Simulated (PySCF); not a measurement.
DMI[e], C5H10N2O.
Numbering: `[CH3:1][N:2]1[CH2:3][CH2:4][N:5]([CH3:6])[C:7]1=[O:8]`

Geometry (GFN2-xTB, Å), atoms numbered from 1 in this order:
```
atom  x, y, z in Å
C1    -2.4012   -0.6296    0.4282
N2    -1.0928   -0.2354   -0.0092
C3    -0.8224    1.1105   -0.4553
C4     0.7014    1.1038   -0.6350
N5     1.1067   -0.0407    0.1457
C6     2.4623   -0.5106    0.1324
C7     0.0460   -0.8637    0.4247
O8     0.1043   -1.9486    0.9578
H9    -3.0936   -0.6387   -0.4159
H10   -2.7872    0.0473    1.1986
H11   -2.3162   -1.6328    0.8420
H12   -1.3550    1.3247   -1.3865
H13   -1.1375    1.8442    0.3012
H14    1.1752    2.0157   -0.2603
H15    0.9810    0.9759   -1.6910
H16    2.8198   -0.6748   -0.8903
H17    3.1157    0.2123    0.6251
H18    2.4848   -1.4531    0.6763
```

Definitions: NICS(0) = −σiso at the ring centroid; NICS(1) = −σiso and NICS(1)zz = −σzz at ±1 Å along the ring normal z. Level: GIAO PBE0/pcSseg-1 (PySCF, non-relativistic, gas phase) on the GFN2-xTB geometry, one conformer.

Ring bond lengths (Å), with Mayer bond orders in brackets: N2–C3 1.443 (0.94), C3–C4 1.534 (1.04), C4–N5 1.443 (0.94), N5–C7 1.371 (1.02), C7–N2 1.371 (1.02).

Task: What do the NICS probes read (ppm)?

Result: 
| ring | type | NICS(0) | NICS(1), two faces | NICS(1)zz, two faces | rms pucker (Å) | centre to ring atoms, mean (Å) |
| --- | --- | --- | --- | --- | --- | --- |
| N2–C3–C4–N5–C7 | 5-membered ring with 2 N; formal bonds all single | -7.9 | -3.1 / -3.1 | -2.6 / -2.6 | 0.08 | 1.21 |

Task: What do they say, and how far can they be read as aromaticity?

Result: 
- N2–C3–C4–N5–C7: mean NICS(1)zz -2.6 ppm, near zero. C3, C4 have four or more neighbours; no verdict on aromaticity is drawn.

Task: At the first NICS(1) probe listed for ring N2–C3–C4–N5–C7, 1 Å off the ring, what do the in-plane components average?

Result: The isotropic value is a third of the trace: (3 × -3.1 − (-2.6))/2 = -3.4 ppm.

Task: Give the inner angles of the rings and the Hirshfeld charges of the ring atoms.

Result: 
- N2–C3–C4–N5–C7: N2 111.7° (-0.068 e), C3 102.6° (-0.018 e), C4 102.6° (-0.018 e), N5 111.6° (-0.068 e), C7 107.6° (+0.185 e); sum 536.2° against 540° for a flat convex ring.

Time and hardware: the PBE0/pcSseg-1 NMR shielding run behind this (18 atoms in its input) took 21 s of wall time on one thread of Arm Neoverse V2, with a peak memory of 0.84 GiB. The host was shared, so the time is rough.
